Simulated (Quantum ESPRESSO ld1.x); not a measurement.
Species: Es+. Configuration: [Rn] 5f11 7s1.

Method: non-relativistic Kohn-Sham, revPBE, spin-unpolarised, spherical densities, point nucleus; relativity is left out, which matters for an element this heavy; computed with ld1.x of Quantum ESPRESSO 7.5.

Energy parts (Ry):
total: -61099.742
kinetic: 61088.285
electron-nucleus: -144958.650
Hartree: 23754.137
exchange-correlation: -983.515

Orbitals (lengths in bohr, moments of r in powers of bohr):
orbital	occ.	eigenvalue (Ry)	<r^4>	<1/r>	<r>
1s	2	-8598.79	2.438e-07	98.44	0.01527
2s	2	-1513.79	0.00003768	23.42	0.06371
2p	6	-1468.28	0.00002326	23.47	0.05368
3s	2	-390.664	0.001184	9.283	0.1577
3p	6	-368.041	0.001019	9.252	0.1493
3d	10	-325.793	0.0006400	9.213	0.1290
4s	2	-102.280	0.02166	4.268	0.3321
4p	6	-91.5571	0.02192	4.196	0.3303
4d	10	-71.4954	0.02187	4.057	0.3238
4f	14	-43.4706	0.02006	3.846	0.3056
5s	2	-22.4647	0.3552	2.026	0.6724
5p	6	-18.1171	0.4202	1.937	0.6966
5d	10	-10.4109	0.6480	1.739	0.7613
5f	11	-1.39200	3.779	1.260	1.052
6s	2	-3.26366	10.26	0.8342	1.541
6p	6	-2.09664	17.96	0.7313	1.744
6d	0	-0.55578	167.8	0.4551	2.819
7s	1	-0.56629	599.7	0.2907	4.238
7p	0	-0.38213	1394	0.2342	5.225

The highest occupied level is 7s at -7.705 eV. The density falls to 0.001 e/bohr^3 at r = 4.62 bohr. Summed over all electrons, <r^2> = 75.78 bohr^2, which gives a Langevin (diamagnetic) susceptibility term of -60 x 10^-6 cm^3/mol. For comparison, the ionisation energy in NIST's Atomic Spectra Database is 12.2 eV (semi-empirical). In exact Kohn-Sham theory the highest level is minus the ionisation energy, but local and semilocal functionals leave it too shallow, through self-interaction and a potential that decays too fast; potentials with the right tail come closer.

Beside tabulated values, note that spin-unpolarised runs miss the spin-polarisation part of the exchange energy of open shells.

Cost: the calculation behind this took 0.64 s (wall time) on one thread (processor not recorded).
